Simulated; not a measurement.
The numbers below are computed, except where a source is named.
Species: Es3+. Configuration: [Rn] 5f10. Code: a radial shooting solver on a logarithmic mesh with Libxc functionals. Model: scalar-relativistic Kohn-Sham, XLYP, spin-polarised, spherical densities, point nucleus; open shells are filled with parallel spins first (spin-orbit coupling, left out, can overturn this in heavy ions).

Local quantities along the radius. ELF = 1/(1 + alpha^2) is the electron localisation function; alpha = (tau - tau_W)/tau_unif compares the Pauli kinetic energy density with that of the uniform gas (summed over spins). tau is taken from the large components.

r (bohr)     ELF    alpha
0.00079    1.000  0.01707
0.0009123  1.000  0.01844
0.001054   1.000  0.02005
0.001227   1.000  0.02211
0.001417   0.999  0.02449
0.001636   0.999  0.02742
0.001889   0.999  0.03107
0.0022     0.999  0.03599
0.00254    0.998  0.04204
0.002934   0.998  0.04997
0.003388   0.996  0.06061
0.003944   0.994  0.07610
0.004555   0.991  0.09685
0.005261   0.984   0.1266
0.006075   0.972   0.1703
0.007073   0.946   0.2400
0.008168   0.896   0.3411
0.009433   0.805   0.4925
0.01089    0.665   0.7092
0.01268    0.499    1.002
0.01465    0.382    1.272
0.01692    0.335    1.409
0.01954    0.362    1.327
0.02274    0.464    1.075
0.02627    0.593   0.8289
0.03033    0.697   0.6595
0.03503    0.746   0.5841
0.04078    0.729   0.6103
0.0471     0.637   0.7556
0.05439    0.485    1.031
0.06282    0.366    1.316
0.07313    0.369    1.307
0.08446    0.493    1.015
0.09754    0.638   0.7533
0.1126     0.701   0.6525
0.1311     0.641   0.7488
0.1514     0.461    1.082
0.1749     0.323    1.448
0.202      0.382    1.272
0.2352     0.587   0.8396
0.2716     0.704   0.6488
0.3136     0.691   0.6695
0.3622     0.542   0.9200
0.4217     0.332    1.420
0.487      0.322    1.452
0.5624     0.507   0.9853
0.6495     0.634   0.7602
0.7562     0.606   0.8071
0.8733     0.509   0.9825
1.009      0.443    1.121
1.165      0.456    1.091
1.356      0.518   0.9644
1.566      0.550   0.9052
1.808      0.512   0.9768
2.089      0.394    1.241
2.431      0.215    1.908
2.808      0.080    3.397
3.243      0.019    7.176
3.745      0.003    18.30
4.36       0.000    62.29
5.035      0.000    246.6

On this mesh the ELF has minima near r = 0.017, 0.063, 0.17, 0.49, 1.0 bohr, which separate the shells, and maxima near 0.035 (0.75), 0.11 (0.70), 0.27 (0.70), 0.65 (0.63), 1.6 (0.55).

The calculation behind this needed 0.38 s (wall time) on one thread (processor not recorded).
